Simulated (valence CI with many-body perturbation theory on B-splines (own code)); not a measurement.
**Which ion has this spectrum?**

A relativistic CI+MBPT calculation for an atom or ion with 50 electrons gives these levels (cm⁻¹):

| J | Parity | E | g |
| --- | --- | --- | --- |
| 4 | even | 0.0 | 0.73 |
| 2 | even | 44604 | 0.87 |
| 5 | even | 73291 | 0.93 |
| 4 | even | 102410 | 0.97 |
| 6 | even | 106595 | 0.99 |
| 1 | even | 109021 | 0.22 |
| 7 | even | 117666 | 1.01 |
| 3 | even | 121033 | 0.99 |
| 2 | even | 123894 | 0.74 |
| 8 | even | 124648 | 1.02 |
| 3 | even | 128779 | 1.03 |
| 0 | even | 129902 |  |
| 2 | even | 135497 | 1.39 |
| 5 | even | 151777 | 1.09 |

The energies are calculated, and their last digits are not significant.

Q: Which is it?
A. U42+
B. Ra38+
C. Ac39+
D. Th40+

A: D. Th40+, ground level (4f5/2^4) J=4.

Cost: the calculation behind this took 3 min (wall time) on one thread of Intel Xeon at 2.3 GHz. The host was shared with other jobs.
